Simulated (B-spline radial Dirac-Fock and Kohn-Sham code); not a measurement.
The computed values come from a B-spline atomic structure program: multi-electron Dirac-Fock with separately optimised hole states, Breit and Lamb-shift corrections added in first order. Free neutral atoms.

**Question.** Order these X-ray lines by photon energy, lowest first.
A. Cf Kα2
B. Au Kβ3
C. Am Kα2
D. Os Kβ1
E. Tl Kα2
F. Ra Kβ2'

**Answer.** E (70826.6 eV), D (71404.4 eV), B (77565.0 eV), C (102019.3 eV), F (103023.9 eV), A (109827.5 eV).
